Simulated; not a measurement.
All-electron atom: Gd42+ in [Ar] 3d4. Method: scalar-relativistic Kohn-Sham, PBEsol, spin-polarised, spherical densities, point nucleus; open shells are filled with parallel spins first (spin-orbit coupling, left out, can overturn this in heavy ions); computed with a radial shooting solver on a logarithmic mesh with Libxc functionals.

Normalised radial functions P(r) = r R(r), r in bohr:

r	2p down	3p down	3d up
0.001676	0.0270	0.0142	0.0001
0.001875	0.0326	0.0172	0.0001
0.002081	0.0390	0.0205	0.0002
0.002327	0.0472	0.0248	0.0002
0.002603	0.0572	0.0301	0.0003
0.002888	0.0683	0.0359	0.0004
0.00323	0.0826	0.0434	0.0005
0.003585	0.0986	0.0518	0.0007
0.004009	0.1191	0.0626	0.0009
0.004485	0.1439	0.0756	0.0013
0.004976	0.1713	0.0900	0.0017
0.005566	0.2064	0.1084	0.0023
0.006176	0.2451	0.1286	0.0031
0.006908	0.2945	0.1544	0.0042
0.007726	0.3530	0.1849	0.0056
0.008573	0.4169	0.2182	0.0075
0.009589	0.4973	0.2599	0.0101
0.01064	0.5841	0.3048	0.0133
0.0119	0.6922	0.3605	0.0180
0.01331	0.8169	0.4244	0.0242
0.01477	0.9488	0.4916	0.0317
0.01652	1.1091	0.5724	0.0424
0.01833	1.2753	0.6553	0.0553
0.0205	1.4728	0.7524	0.0734
0.02293	1.6881	0.8559	0.0969
0.02545	1.9019	0.9559	0.1249
0.02846	2.1430	1.0643	0.1632
0.03184	2.3896	1.1685	0.2119
0.03533	2.6165	1.2558	0.2683
0.03951	2.8492	1.3321	0.3432
0.04384	3.0443	1.3782	0.4280
0.04904	3.2192	1.3909	0.5378
0.05485	3.3441	1.3541	0.6684
0.06086	3.4036	1.2659	0.8092
0.06808	3.3962	1.1035	0.9813
0.07554	3.3162	0.8848	1.1584
0.08449	3.1492	0.5749	1.3634
0.0945	2.9024	0.1936	1.5763
0.1049	2.6117	-0.2121	1.7720
0.1173	2.2499	-0.6825	1.9682
0.1301	1.8889	-1.1232	2.1236
0.1456	1.4983	-1.5662	2.2468
0.1628	1.1308	-1.9371	2.3086
0.1807	0.8287	-2.1841	2.2999
0.2021	0.5589	-2.3186	2.2128
0.2242	0.3648	-2.3105	2.0608
0.2508	0.2142	-2.1642	1.8300
0.2805	0.1157	-1.9002	1.5481
0.3113	0.0600	-1.5853	1.2629
0.3482	0.0268	-1.2173	0.9572
0.3863	0.0114	-0.8893	0.6971
0.4321	0.0040	-0.5851	0.4614
0.4833	0.0012	-0.3514	0.2812
0.5363	0.0004	-0.1999	0.1634
0.5998	0.0001	-0.0977	0.0824
0.6656	0.0000	-0.0450	0.0394
0.7444	0.0000	-0.0171	0.0157

2p down: eigenvalue -9639.7 eV, 0 radial nodes, <r> = 0.0817 bohr, 90 % of the charge inside 0.133 bohr. 3p down: eigenvalue -3545.2 eV, 1 radial node at r = 0.0994 bohr, <r> = 0.228 bohr, 90 % of the charge inside 0.338 bohr. 3d up: eigenvalue -3246.4 eV, 0 radial nodes, <r> = 0.202 bohr, 90 % of the charge inside 0.310 bohr.

Timing: the calculation behind this took 0.12 s of wall time on one thread (processor not recorded).
